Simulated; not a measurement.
Q: These are the eigenvalues of the occupied orbitals of an atom or ion with whole-number occupations (eV). All-electron calculation, Dirac Kohn-Sham, exchange-only LDA, spin-unpolarised, spherical densities, point nucleus. Program: a radial shooting solver on a logarithmic mesh with Libxc functionals.

orbital  eigenvalue
1s1/2     -153741.5
2s1/2     -30038.27
2p1/2     -29048.12
2p3/2     -22209.21
3s1/2     -7845.765
3p1/2     -7399.868
3p3/2     -5777.856
3d3/2     -5112.233
3d5/2     -4808.910
4s1/2     -2127.656
4p1/2     -1921.330
4p3/2     -1474.953
4d3/2     -1160.178
4d5/2     -1082.640
4f5/2     -667.4512
4f7/2     -645.5315
5s1/2     -503.1659
5p1/2     -416.7366
5p3/2     -297.4004
5d3/2     -173.8676
5d5/2     -156.4742
6s1/2      -77.3167
6p1/2      -51.1181
6p3/2      -32.5882
5f5/2      -19.5060
5f7/2      -16.8542
7s1/2      -10.7225

Which element is it, and in what charge state? The configuration may be excited. Open shells, if any, are shared by 2j + 1.

A: Z = 103, lawrencium, charge +1: Lr+ in [Rn] 5f14 7s2. The list shows which subshells hold electrons but not how many an open one holds; the 1s level, -5649.9 hartree, gives Z - s = 106.3 by -(Z - s)^2/2, which with screening and relativity narrows Z to a few neighbours, and the depths of the outer levels then fix element, charge and occupations together.

The calculation behind this took 0.16 s of wall time on one thread (processor not recorded).
